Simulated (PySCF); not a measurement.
Compound: Ag(CO)(CN), C2AgNO (singlet state).
Structure used (PBE0-D3(BJ)/def2-SVP), in Å, numbered top down from 1:
```
atom  x, y, z in Å
Ag1    0.002   -0.001    0.004
C2     0.115    0.087    2.031
O3     0.177    0.132    3.153
C4    -0.112   -0.087   -2.014
N5    -0.181   -0.131   -3.175
```

Computed at PBE0/pcSseg-1 (def2-TZVP on Ag) (PySCF, non-relativistic but for the core potentials past Kr), with Q(17O) = −0.0256 b, Q(14N) = 0.02044 b: O3, 17O (I = 5/2): χzz = 3.702 MHz, η = 0.000; N5, 14N (I = 1): χzz = -5.171 MHz, η = 0.000.

Question: Find the zero-field quadrupole resonance frequencies of 17O at O3.

Answer: From the eigenvalues of H = χ/[4I(2I − 1)] × [3Iz² − I(I + 1) + η(Ix² − Iy²)], steps between neighbouring levels, labelled as for η = 0: ±1/2↔±3/2 0.555 MHz, ±3/2↔±5/2 1.110 MHz (oxygen bonded to C).

Question: Where would the pure quadrupole (NQR) lines of 14N at N5 fall for the rigid, isolated species?

Answer: From ν± = (3/4)|χ|(1 ± η/3) and ν0 = |χ|η/2: ν+ 3.879 MHz, ν− 3.879 MHz (nitrogen bonded to C).

In a crystal, neighbours and librations shift these lines. Atoms past krypton carry effective core potentials; spin–orbit coupling is left out. A larger basis could move these couplings by a tenth or more.

These values come from a run that also computed NMR shieldings. Time: 5.5 s. Hardware: one thread of an Arm Neoverse V2, no GPU (shared host).
